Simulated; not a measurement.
Reactions of `N[Si](F)([SiH3])S`.

Calculated with an electronic-structure code (gas phase, PBE0-D4/def2-TZVP geometries, no zero-point term in ΔE). CCSD(T)/CBS adds triple-zeta CCSD(T) − MP2 to the extrapolated MP2 energy (def2 sets, frozen cores). This one scheme is used for every species. Functionals use def2-TZVPP. def2 core potentials past Kr. For Br, Ge, Sn outer-core shells are correlated without core-valence functions, which leaves a few kJ/mol of doubt a bond. Scalar relativity is left out up to krypton. Each species was taken in one conformer, which may not be the lowest.

```
                                                                                   reaction  ωB97M-V (kJ/mol)  ωB97X-V (kJ/mol)
      `N[Si](F)([SiH3])S` + `[OH][Al]([OH])[OH]` → `[OH][Al]([OH])[O][SiH3]` + `N[SiH](F)S`              -116              -112
   `N[Si](F)([SiH3])S` + `C[O][SnH]([F])[Cl]` → `CO[Si](N)(F)[SiH3]` + `[F][SnH]([SH])[Cl]`               -85               -81
                               `N[Si](F)([SiH3])S` + `N=C=O` → `O=C=N[SiH3]` + `N[SiH](F)S`               -95               -91
     `N[Si](F)([SiH3])S` + `[F][Al]([Cl])[Br]` → `N[Si](F)([SiH3])Cl` + `[F][Al]([SH])[Br]`                 4                 4
`N[Si](F)([SiH3])S` + `[CH3][Al]([NH2])[OH]` → `C[Si](F)([SiH3])S` + `[NH2][Al]([NH2])[OH]`               -17               -19
                           `N[Si](F)([SiH3])S` + `O[Si]Br` → `[SiH3]O[Si]Br` + `N[SiH](F)S`              -106              -101
                          `N[Si](F)([SiH3])S` + `CB(C)CO` → `O[Si](F)([SiH3])S` + `CB(C)CN`               -55               -55
                     `N[Si](F)([SiH3])S` + `[F][GeH3]` → `N[Si](F)(F)[SiH3]` + `[SH][GeH3]`               -74               -72
                       `N[Si](F)([SiH3])S` + `CN[SiH3]` → `CN([SiH3])[SiH3]` + `N[SiH](F)S`               -63               -57
                                   `N[Si](F)([SiH3])S` + `CBS` → `CBS[SiH3]` + `N[SiH](F)S`               -59               -54
```

Give the CCSD(T)/CBS values in the same order. (Best estimate.)

The calculation gave: -114, -81, -93, 5, -21, -106, -57, -78, -62, -58 kJ/mol.

Largest T1 diagnostic: 0.018, for `N=C=O`.

Wall-clock times of runs on species here (4 to 15 atoms): PBE0-D4/def2-TZVPP single point (27 runs), 1.1 to 30 s each on 2 to 4 threads, plus one NVIDIA H100 GPU for one of the runs; wB97X-V/def2-TZVPP single point (27 runs), 3.1 to 25 s each on 2 to 4 threads, plus one NVIDIA H100 GPU for one of the runs; PBE0-D4/def2-TZVP relaxation (27 runs), 7.5 s to 6.1 min each on 2 to 4 threads, plus one NVIDIA H100 GPU for 2 of the runs; PBE0-D4/def2-TZVP vibrational analysis (20 runs), 16 s to 3.4 min each on 2 to 4 threads. They ran on various AMD EPYC, Arm Neoverse and Intel Xeon processors (where recorded). Some hosts and some GPUs were shared, and the program was a development build.
